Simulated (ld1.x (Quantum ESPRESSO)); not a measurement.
# Mn: excitation energies, all-electron against TM

```
Element                 : Mn (Z = 25)
Generator               : ld1.x (Quantum ESPRESSO) 7.5
Type                    : norm-conserving Troullier–Martins (Kleinman–Bylander form)
Functional              : PW91
Relativity              : scalar-relativistic
Frozen core             : [Ne]
Valence charge          : 15
Reference configuration : 3s2 3p6 3d5 4s2 4p0
Partial waves           : 3s (bound): rc 1.35 bohr; 3p (bound): rc 0.80 bohr; 3d (bound): rc 1.45 bohr
Local potential         : all-electron potential smoothed inside 0.80 bohr (lloc = -1)
Core correction         : Bessel-smoothed model core inside 0.50 bohr
```

Occupied shells without a wave of their own: 4s. They enter only through the test configuration that unscreens the potential, and ld1.x also counts them in the model core charge.

Energies are relative to the spin-unpolarised reference configuration 3s2 3p6 3d5 4s2 4p0; without spin polarisation the order of configurations can differ from experiment.

ld1.x takes every shell without a wave as core, so the model core holds the 4s electrons as well and exchange and correlation see them twice. This cancels in the reference configuration, but the file is broken for other ones, and its errors say nothing about a proper core correction.

| valence configuration | charge | ΔE all-electron (eV) | error AE − PS (meV) |
| --- | --- | --- | --- |
| 3s2 3p6 3d5 4s1 4p0 | +1 | 8.475 | -1146 |
| 3s2 3p6 3d5 4s0 4p0 | +2 | 24.116 | -3318 |
| 3s2 3p6 3d4 4s0 4p0 | +3 | 56.736 | -5096 |
| 3s2 3p6 3d6 4s0 4p0 | +1 | 6.834 | -1830 |
| 3s2 3p6 3d3 4s0 4p0 | +4 | 107.619 | -6935 |
| 3s2 3p6 3d6 4s1 4p0 | 0 | -0.376 | -540 |
| 3s2 3p6 3d5 4s1 4p1 | 0 | 3.877 | -836 |

Levels in the configuration 3s2 3p6 3d6 4s1 4p0:

```tsv
level	all-electron (eV)	pseudo (eV)
3s	-81.607	-82.177
3p	-50.507	-50.994
3d	-3.434	-3.850
4s	-4.177	-4.998
```

These tests converged, but a pseudo level misses the all-electron one widely, so the file describes the atom poorly there or has found another state: 3s2 3p6 3d5 4s0 4p0: empty 4s by 2.7 eV; 3s2 3p6 3d4 4s0 4p0: empty 4s by 3.9 eV; 3s2 3p6 3d3 4s0 4p0: empty 4s by 5.8 eV (a node warning on the way).

The potential misses its own reference levels by up to 0.7 eV.

Run time: the calculation behind this took 1.3 s of wall time on one thread (processor not recorded).
